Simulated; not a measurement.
Neutral moscovium, configuration [Rn] 5f14 6d10 7s2 7p3 (a chosen configuration; the ground configuration is not known). Method: Dirac Kohn-Sham, BLYP, spin-unpolarised, spherical densities, finite nucleus; open shells fill j = l - 1/2 first; Fermi nuclear charge, rms radius 6.1 fm (estimated from 0.836 A^(1/3) + 0.57 fm); computed with a radial shooting solver on a logarithmic mesh with Libxc functionals.

Radial electron density D(r) = 4 pi r^2 rho(r):

r (bohr)   D(r) (e/bohr)
0.0008416          75.34
0.001168           101.9
0.001622           133.0
0.002251           166.2
0.003125           195.9
0.004339           214.5
0.006023           214.7
0.008361           197.5
0.01161            179.4
0.01598            185.1
0.02219            217.6
0.0308             233.6
0.04276            205.9
0.05936            202.4
0.0824             239.3
0.1144             200.5
0.1588             171.3
0.2204             184.3
0.306              105.4
0.4248             80.09
0.5897             68.50
0.8186             37.18
1.136              21.07
1.577              11.26
2.19               4.864
3.04               1.613
4.22              0.4423
5.858             0.1026
8.132            0.01590
11.29           0.001188

D(r) has 5 maxima, at r = 0.00513, 0.0291, 0.0858, 0.202, 0.464 bohr, and minima at 0.0129, 0.0514, 0.148, 0.395 bohr, inside which lie 2.30, 10.45, 30.38, 63.79 electrons.

Time and hardware: the run behind this took 0.12 s of wall time on one thread (processor not recorded).
